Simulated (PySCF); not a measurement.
A GIAO shielding run with PySCF 2.14 (density fitting, non-relativistic, gas phase) on SMILES C=C[SiH2]CCl, C3H7ClSi:

```
$ OMP_NUM_THREADS=1 python probes_run.py task.json out

{"job": {"kind": "nmr", "xc": "PBE0", "basis": "def2-TZVP", "pop": true}, "charge": 0, "multiplicity": 1}
C      0.786682     0.310097     2.207819
C      2.029335     0.673283     2.545598
Si     3.373637     1.029769     1.303067
C      4.902808    -0.021699     1.694032
Cl     5.486267     0.384194     3.342339
H      0.481782     0.202860     1.160644
H      0.015281     0.103095     2.958423
H      2.280549     0.761432     3.610684
H      2.884395     0.690024    -0.071298
H      3.795305     2.462665     1.338604
H      5.726818     0.164162     0.989701
H      4.671611    -1.096760     1.677056
```

Hardware: 1 thread of an Arm Neoverse V2, shared host. The job also computes population analyses, field gradients.

Problem. How large is the calculation?

Solution. 56 electrons, 209 basis functions and 717 auxiliary functions.

Problem. How long does it take, and how much memory does it need?

Solution. 22 s of wall time, with 14 SCF cycles and 5 response iterations; peak memory 0.95 GiB. Times on a shared host scatter by some tens of per cent.

Problem. And these other runs on the same molecule and hardware: GIAO shielding at PBE0/6-311+G(2d,p); GIAO shielding at PBE0/6-31G*; GIAO shielding at PBE0/IGLO-III; GIAO shielding at PBE0/aug-cc-pVDZ; GIAO shielding at PBE0/cc-pVDZ; GIAO shielding at PBE0/cc-pVTZ?

Solution. PBE0/6-311+G(2d,p): 193 functions, 18 s; PBE0/6-31G*: 92 functions, 7.1 s; PBE0/IGLO-III: 263 functions, 30 s; PBE0/aug-cc-pVDZ: 186 functions, 20 s; PBE0/cc-pVDZ: 113 functions, 9.2 s; PBE0/cc-pVTZ: 256 functions, 32 s.
